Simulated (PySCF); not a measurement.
Computed structure and properties of [Ra(NH3)3]2+

System: [Ra(NH3)3]2+ (singlet); start: template (C3h). Method: PySCF 2.14.0, RKS PBE0, Ra CRENBL with ECP78, N def2-SVP, H def2-SVP; non-relativistic Hamiltonian with scalar-relativistic core potentials where named; density fitting; no spin-orbit coupling.

Input of the relaxation:

```python
mol = gto.M(atom='''
Ra     0.00000    -0.00000     0.00000
N      2.88999    -0.00000     0.00000
H      3.28796    -0.46956     0.81330
H      3.28796    -0.46956    -0.81330
H      3.28796     0.93917     0.00000
N     -1.44500     2.50281     0.00000
H     -1.23733     3.08224     0.81330
H     -1.23733     3.08224    -0.81330
H     -2.45733     2.37787     0.00000
N     -1.44500    -2.50281     0.00000
H     -2.05063    -2.61267     0.81330
H     -2.05063    -2.61267    -0.81330
H     -0.83063    -3.31704     0.00000''',
    basis={'Ra': 'CRENBL', 'N': 'def2-SVP', 'H': 'def2-SVP'},
    ecp={'Ra': 'CRENBL'},
    charge=2, spin=0)
mf = dft.RKS(mol, xc='PBE0')
mf.grids.atom_grid = (50, 194)
mf = mf.density_fit()  # fitting sets: Ra AutoAux, N def2-universal-JKFIT, H def2-universal-JKFIT
mf.conv_tol = 1e-08; mf.max_cycle = 55
mf.kernel(dm0)  # dm0: converged density of the start geometry
# quasi-Newton relaxation in Cartesian coordinates to a largest gradient under 0.00045 Eh/bohr, steps kept in the point group
```

Run from Python with OMP_NUM_THREADS=2; the lines above give its settings. Where DIIS fails, smearing, a level shift and second-order steps follow.
It took 38 s on 2 threads of Arm Neoverse N1, on a shared host, from the converged density of the start.

Course of the relaxation:

```
step  energy above end (eV)  largest force component within the symmetry (eV/Å)
   0                 0.0442                                               0.656
   1                 0.0150                                               0.262
   2                 0.0034                                               0.105
   3                 0.0023                                               0.080
   4                 0.0000                                               0.002
```

Relaxed geometry (C3h):

```xyz
13

Ra    0.0000    0.0000    0.0000
N     2.9124   -0.0002    0.0000
H     3.3487   -0.4646    0.8044
H     3.3487   -0.4646   -0.8044
H     3.3477    0.9291    0.0000
N    -1.4560    2.5223    0.0000
H    -1.2720    3.1324    0.8044
H    -1.2720    3.1324   -0.8044
H    -2.4784    2.4346    0.0000
N    -1.4563   -2.5221    0.0000
H    -2.0767   -2.6678    0.8044
H    -2.0767   -2.6678   -0.8044
H    -0.8693   -3.3637    0.0000
```

| contact | Å |
| --- | --- |
| Ra1–N2 (NH3) | 2.912 |
| Ra1–N6 (NH3) | 2.912 |
| Ra1–N10 (NH3) | 2.912 |

On the finer grid (75, 302):

The HOMO is -16.88 eV and the LUMO is -8.77 eV. The dipole about the centre of mass is 0.00 D, the set of Mulliken populations of Ra1 outside the core potential is s 2.11, p 6.11, d 0.26 and the D3(BJ) dispersion energy (not in the energies) is -0.170 eV.

```csv
atom,Mulliken (e),Löwdin (e),spin (e)
Ra1,1.52,1.33,0.00
N2,-0.39,-0.12,0.00
H3,0.18,0.11,0.00
H4,0.18,0.11,0.00
H5,0.18,0.11,0.00
N6,-0.39,-0.12,0.00
H7,0.18,0.11,0.00
H8,0.18,0.11,0.00
H9,0.18,0.11,0.00
N10,-0.39,-0.12,0.00
H11,0.18,0.11,0.00
H12,0.18,0.11,0.00
H13,0.18,0.11,0.00
```

On the grid (50, 194), as all that follows. Harmonic modes: 3 unstable but soft, so probably a saddle point, though modes this soft are near the noise (counted below −25 cm⁻¹); lowest -48 cm⁻¹ (negative: unstable), highest 3553 cm⁻¹, zero-point energy 3.056 eV.

Taking off one NH3 (charge 0, singlet; the rest: singlet) in vacuum, both parts rigid, costs 1.69 eV; the small basis without counterpoise inflates it. Parting with an electron moved from the ligand to the metal can be far cheaper, even downhill.

Rigid scan of NH3 along the line from its metal:

(distance to N2 (Å), energy (eV)): (2.61, 0.208), (2.71, 0.081), (2.81, 0.018), (2.91, 0.000), (3.01, 0.014), (3.11, 0.050), (3.31, 0.158)

One start shape was tried, so this needn't be the lowest isomer.
